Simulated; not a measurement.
All-electron atom: Au4+ in [Xe] 4f14 5d5 6p2 (not the ground configuration). Calculated with a radial shooting solver on a logarithmic mesh with Libxc functionals: scalar-relativistic Kohn-Sham, SCAN, spin-polarised, spherical densities, finite nucleus; open shells are filled with parallel spins first (spin-orbit coupling, left out, can overturn this in heavy ions); meta-GGA in the generalised Kohn-Sham scheme; Fermi nuclear charge, rms radius 5.4371 fm.

Normalised radial functions P(r) = r R(r), r in bohr:

| r | 4f down | 5p up |
|---|---|---|
| 0.003265 | 0.0000 | 0.0171 |
| 0.004389 | 0.0000 | 0.0275 |
| 0.005901 | 0.0000 | 0.0438 |
| 0.007997 | 0.0001 | 0.0693 |
| 0.01075 | 0.0002 | 0.1055 |
| 0.01446 | 0.0005 | 0.1546 |
| 0.01944 | 0.0015 | 0.2141 |
| 0.02613 | 0.0043 | 0.2721 |
| 0.03541 | 0.0119 | 0.3017 |
| 0.04761 | 0.0308 | 0.2579 |
| 0.06402 | 0.0752 | 0.1022 |
| 0.08607 | 0.1699 | -0.1536 |
| 0.1166 | 0.3542 | -0.3897 |
| 0.1568 | 0.6407 | -0.3726 |
| 0.2108 | 1.0046 | 0.0061 |
| 0.2835 | 1.3320 | 0.4985 |
| 0.3842 | 1.4597 | 0.5729 |
| 0.5165 | 1.2909 | -0.0079 |
| 0.6945 | 0.9158 | -0.8034 |
| 0.9337 | 0.5061 | -1.1612 |
| 1.265 | 0.2028 | -0.9045 |
| 1.701 | 0.0576 | -0.4292 |
| 2.287 | 0.0101 | -0.1236 |
| 3.075 | 0.0009 | -0.0181 |
| 4.168 | 0.0000 | -0.0011 |
| 5.603 | 0.0000 | 0.0000 |
| 7.534 | 0.0000 | 0.0000 |

4f down: eigenvalue -146.61 eV, 0 radial nodes, <r> = 0.495 bohr, 90 % of the charge inside 0.792 bohr. 5p up: eigenvalue -125.90 eV, 3 radial nodes at r = 0.0727, 0.210, 0.515 bohr, <r> = 1.04 bohr, 90 % of the charge inside 1.50 bohr.

Empty levels of this run are not shown, since the potential may be unsettled where no density lies.

Run time: the run behind this took 0.26 s on one thread (processor not recorded).
